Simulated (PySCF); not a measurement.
Spectrum to structure. Method used: TDDFT PBE0/def2-SVPD, vertical, gas phase, core orbitals frozen in the response in PySCF 2.14.0, density-fitted response routines. Geometries: PBE0-D3(BJ)/def2-SVP, one conformer each. Relativistic effects are left out although some hold elements past zinc.

```json
{"state": "S1", "E (eV)": "4.54", "f": "0.029", "main configurations (H = HOMO, L = LUMO)": "H→L (92%)"}
{"state": "S2", "E (eV)": "4.94", "f": "0.0015", "main configurations (H = HOMO, L = LUMO)": "H→L+2 (93%)"}
{"state": "S3", "E (eV)": "5.31", "f": "0.289", "main configurations (H = HOMO, L = LUMO)": "H→L+1 (86%)"}
{"state": "S4", "E (eV)": "5.62", "f": "0.019", "main configurations (H = HOMO, L = LUMO)": "H→L+3 (93%)"}
{"state": "S5", "E (eV)": "6.21", "f": "0.013", "main configurations (H = HOMO, L = LUMO)": "H→L+4 (96%)"}
{"state": "S6", "E (eV)": "6.22", "f": "0.0004", "main configurations (H = HOMO, L = LUMO)": "H→L+5 (95%)"}
{"state": "S7", "E (eV)": "6.49", "f": "0.0016", "main configurations (H = HOMO, L = LUMO)": "H-2→L (99%)"}
{"state": "S8", "E (eV)": "6.49", "f": "0.0027", "main configurations (H = HOMO, L = LUMO)": "H-1→L+2 (92%)"}
{"state": "S9", "E (eV)": "6.56", "f": "0.015", "main configurations (H = HOMO, L = LUMO)": "H-3→L (91%)"}
{"state": "S10", "E (eV)": "6.65", "f": "0.103", "main configurations (H = HOMO, L = LUMO)": "H-1→L+1 (47%), H-2→L+2 (34%)"}
```

Triplets computed (Tamm–Dancoff): 3.68, 3.69, 4.53, 4.60 eV.

Task: Which structure fits?
A. `CC(C)c1ccccn1`
B. `CCN[Si](C)(C)NCC`
C. `Nc1ccc(Br)cc1`

Result: C. Its S1, at 4.54 eV, is the lowest among the candidates; the nearest of the others has S1 at 4.81 eV. S1 is HOMO→LUMO (92%). Löwdin shares by element: HOMO carbon 29% or more, nitrogen 22%, bromine 16% (atoms not listed hold the other 34%); LUMO carbon 73% or more (atoms not listed hold the other 27%). At the same level the other candidates give, for their lowest levels:
- `CC(C)c1ccccn1`: 4.81 eV (f 0.004); 5.20 eV (f 0.000); 5.47 eV (f 0.059); 6.28 eV (f 0.075); 7.02 eV (f 0.000); T1 4.15 eV; HOMO -7.29, LUMO -0.80 eV
- `CCN[Si](C)(C)NCC`: 5.66 eV (f 0.022); 5.96 eV (f 0.031); 6.37 eV (f 0.003); 6.38 eV (f 0.021); 6.51 eV (f 0.013); T1 5.52 eV; HOMO -6.24, LUMO 0.49 eV

Shape of the structure used: `[NH2:1][c:2]1[cH:3][cH:4][c:5]([Br:6])[cH:7][cH:8]1`: H–N1–C2–C3 -21°, H–N1–C2–C3 -161°.

Time and hardware: 3 timed runs behind this (TDDFT PBE0/def2-SVPD; inputs of 14 to 27 atoms) needed 90 s to 5.7 min of wall time each, on one thread of AMD EPYC (where recorded). Some hosts were shared with other jobs, which can slow a run.
